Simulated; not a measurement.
A set of 12 reactions (carbene extrusion), with CCSD(T)/CBS values in kJ/mol:

| reaction | ΔE |
| --- | --- |
| `C[O][In]([CH3])[Cl]` → `[CH2]` (triplet) + `C[O][InH][Cl]` | 472.0 |
| `CC#C[SiH3]` → `C#C[SiH3]` + `[CH2]` (triplet) | 460.4 |
| `C=CN(C)[SiH3]` → `C=CN[SiH3]` + `[CH2]` (triplet) | 413.3 |
| `[CH3][Sn]([OH])([OH])[OH]` → `[CH2]` (triplet) + `[OH][SnH]([OH])[OH]` | 482.1 |
| `C[Se]BCl` → `[CH2]` (triplet) + `ClB[SeH]` | 435.5 |
| `C[CH]([AlH2])[SiH2]F` → `F[SiH2][CH2][AlH2]` + `[CH2]` (triplet) | 428.1 |
| `OC[SiH](F)CF` → `[CH]F` + `OC[SiH2]F` | 384.4 |
| `C[SiH]([SiH3])BN` → `NB[SiH2][SiH3]` + `[CH2]` (triplet) | 470.4 |
| `C[O][In]([CH3])[Cl]` → `[CH2]` (triplet) + `[CH3][In]([OH])[Cl]` | 381.8 |
| `CCC(C)(C)O` → `[CH2]` (triplet) + `CCC(C)O` | 448.3 |
| `BC[SiH2]Cl` → `B[SiH2]Cl` + `[CH2]` (triplet) | 523.3 |
| `CS[Si](F)(Cl)Cl` → `[CH2]` (triplet) + `F[Si](S)(Cl)Cl` | 428.4 |

Gas-phase electronic energies from the program, PBE0-D4/def2-TZVP geometries. CCSD(T)/CBS is the MP2 limit (def2-TZVPP, def2-QZVPP) plus CCSD(T) − MP2 in def2-TZVPP, frozen cores. This one scheme is used for every species. DFT in def2-TZVPP. Triplets are unrestricted, without spin–orbit coupling. def2 core potentials past Kr. For In, Se, Sn outer-core shells are correlated without core-valence functions, which leaves a few kJ/mol of doubt a bond. Scalar relativity is left out up to krypton. Each species was taken in one conformer, which may not be the lowest. Close contacts that the SMILES don't draw, and that count in the energies: F···Al 2.07 Å in `C[CH]([AlH2])[SiH2]F`.

**Question.** Give the mean, mean absolute and largest difference (level minus CCSD(T)/CBS, kJ/mol) for: PBE-D4, ωB97X-V, ωB97M-V, B2PLYP, PBE, PBE0, HF/def2-TZVPP, SCS-MP2/def2-TZVPP, CCSD/def2-TZVPP, CCSD(T)/def2-TZVPP, HF/def2-QZVPP, MP2/def2-QZVPP, SCS-MP2/def2-QZVPP, HF/CBS(def2). (Estimate.)

**Answer.** The calculation gave: 
| level | mean | mean absolute | largest |
| --- | --- | --- | --- |
| PBE-D4 | 7.5 | 7.5 | 18.3 |
| ωB97X-V | 8.9 | 8.9 | 14.9 |
| ωB97M-V | 2.0 | 3.2 | 7.4 |
| B2PLYP | -9.8 | 9.8 | -16.1 |
| PBE | 0.2 | 4.6 | 11.0 |
| PBE0 | -6.9 | 10.5 | 18.6 |
| HF/def2-TZVPP | -144.4 | 144.4 | -165.5 |
| SCS-MP2/def2-TZVPP | 2.0 | 2.1 | 4.2 |
| CCSD/def2-TZVPP | -22.9 | 22.9 | -26.4 |
| CCSD(T)/def2-TZVPP | -11.4 | 11.4 | -13.8 |
| HF/def2-QZVPP | -144.4 | 144.4 | -165.0 |
| MP2/def2-QZVPP | 11.4 | 11.4 | 23.3 |
| SCS-MP2/def2-QZVPP | 9.7 | 9.7 | 12.8 |
| HF/CBS(def2) | -144.4 | 144.4 | -165.0 |

The largest T1 diagnostic in the set is 0.018, for `[CH]F` (customary mark 0.02).

CCSD(T)/CBS is a level of theory with its own doubt, and the functionals carry their triple-zeta basis error, so these figures describe this set and don't rank the functionals.

Wall-clock times of runs on species here (3 to 18 atoms): PBE-D4/def2-TZVPP single point (25 runs), 0.5 to 8.5 s each on 2 to 4 threads, plus one NVIDIA H100 GPU for one of the runs; B97M-V/def2-TZVPP single point (21 runs), 1.1 to 25 s each on 2 to 4 threads; MP2/def2-QZVPP single point (21 runs), 4.3 to 70 s each on 2 to 4 threads, plus one NVIDIA H100 GPU for one of the runs; PBE0-D4/def2-TZVP vibrational analysis (20 runs), 1.9 s to 6.7 min each on 2 to 4 threads, plus one NVIDIA H100 GPU for one of the runs. They ran on various AMD EPYC, Arm Neoverse and Intel Xeon processors (where recorded). Some hosts and some GPUs were shared, and the program was a development build.
